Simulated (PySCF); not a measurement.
H3BClF2N, singlet, geometry from GFN2-xTB. Base run: CCSD(T)/def2-SVP run with PySCF.

The PySCF input:
```python
from pyscf import gto, scf, cc

mol = gto.M(
    atom='''
B     0.22600591    0.21040067    0.20681050
F     0.35233987    1.54360372    0.02260984
F     0.72285462   -0.20334995    1.39398515
Cl   -1.41188679   -0.46823370   -0.21518980
N     1.26048615   -0.47541875   -0.94587341
H     1.25023407   -1.48661111   -0.82833402
H     2.20069894   -0.10981192   -0.80199388
H     0.92095964   -0.22996029   -1.87373899
''',
    basis='def2-svp',
    verbose=4,
    max_memory=1800,
)

mf = scf.RHF(mol)
mf.kernel()

mycc = cc.CCSD(mf, frozen=9)
mycc.kernel()
et = mycc.ccsd_t()
print('E(CCSD(T)) = %.10f' % (mycc.e_tot + et))
```

Variants of this job, named by their change:

| change | ΔE vs base (kcal/mol) | MP2 correlation (Eh) | CC correlation without the perturbative part (Eh) | basis functions | core-seconds (rough) |
|---|---|---|---|---|---|
| base | 0.000 | -0.77180 | -0.80285 | 89 | 20 |
| method = ccsd | 9.59 | -0.77180 | -0.80285 | 89 | 10 |
| method = cisd | 82.9 | - | - | 89 | 8 |
| method = mp2 | 29.08 | -0.77180 | - | 89 | 1 |
